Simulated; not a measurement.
Coupled-cluster diagnostics for the cluster B8⁻.

Geometry of the doublet (PBE-D4/def2-SVPD):

| atom | x (Å) | y (Å) | z (Å) |
| --- | --- | --- | --- |
| B1 | -0.835 | -1.624 | 0.758 |
| B2 | -0.468 | 0.915 | -0.100 |
| B3 | 0.544 | 0.133 | -1.403 |
| B4 | -1.464 | -0.133 | 0.547 |
| B5 | 0.298 | -0.495 | 1.095 |
| B6 | 1.014 | 1.511 | -0.787 |
| B7 | -0.312 | -1.000 | -0.659 |
| B8 | 1.223 | 0.695 | 0.550 |

Correlated methods freeze 8 core orbitals. Another isomer (doublet) lies 1.94 eV lower at PBE0-D4/def2-TZVPD; other spin states weren't run for this one.

Problem. Estimate the CCSD(T) correlation energy, the shares of MP2 and (T), T1 and the reference's ⟨S²⟩ for: charge -1, doublet, own geometry in def2-SVPD; and the rough time on 4 threads of Arm Neoverse V1 on a shared host.

Solution. 
```csv
state,basis,correlation (eV),MP2 share (%),(T) share (%),T1,⟨S²⟩ (pure),wall time,remarks
"charge -1, doublet, own geometry",def2-SVPD,-20.758,88.6,8.0,0.069,1.70 (0.75),100 s,"flagged by the program, large T1, spin-contaminated"
```
Customary marks for T1 are 0.02 (closed shells), 0.045 (open shells) and about 0.05 (3d metals). T1 exceeds 0.02 in 1 of 1 rows and 0.045 in 1; the higher it lies, the less the single-reference result can be trusted.
